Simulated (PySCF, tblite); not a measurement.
Isomers of C5H3ClFO (doublet state). Level: GFN2-xTB in tblite, geometry and Hessian alike; calculated harmonic values, unscaled, isolated species. This tight-binding method is rough: wavenumbers can miss measured ones by several per cent, in bad cases by 10 to 20. One conformer each. Open shells enter through the occupations alone, without spin polarisation, and single modes of such species can be off by tens of per cent.

Electronic energies: B3LYP/pcH-1 single points on the GFN2-xTB geometries (PySCF, gas phase).

```tsv
SMILES	electronic energy, lowest = 0 (kJ/mol)
C/C(=[C]/F)C(Cl)=C=O	106.1
[H]/[C]=C1/OC(Cl)=C[C@H]1F	99.2
[CH2]/C(=C\F)C(Cl)=C=O	0.0
```

Q: How do GFN2-xTB zero-point energies change the relative energies?

A: 
```tsv
SMILES	ZPE (kJ/mol)	of it from modes above 1550 cm⁻¹	electronic (kJ/mol)	with ZPE, lowest = 0 (kJ/mol)	lowest mode (cm⁻¹)	rings
[CH2]/C(=C\F)C(Cl)=C=O	163.8	70.0	0.0	0.0	31	0
[H]/[C]=C1/OC(Cl)=C[C@H]1F	167.1	76.2	99.2	102.5	104	1
C/C(=[C]/F)C(Cl)=C=O	166.4	78.1	106.1	108.7	25	0
```

The zero-point energies span 3.3 kJ/mol, from `[CH2]/C(=C\F)C(Cl)=C=O` to `[H]/[C]=C1/OC(Cl)=C[C@H]1F`. The order is unchanged.

Q: And how do the electronic energies of GFN2-xTB itself compare?

A: `[CH2]/C(=C\F)C(Cl)=C=O` 0.0; `[H]/[C]=C1/OC(Cl)=C[C@H]1F` 42.9; `C/C(=[C]/F)C(Cl)=C=O` 89.2 kJ/mol, lowest = 0. Against the energies above, taken from the same isomer `[CH2]/C(=C\F)C(Cl)=C=O`, the largest difference is 56.3 kJ/mol.

Wall times with 11 atoms in the input: PySCF (3 runs), 55 to 72 s each. They ran on one thread of Arm Neoverse V1 or Arm Neoverse V2. The hosts were shared, so the times are rough.
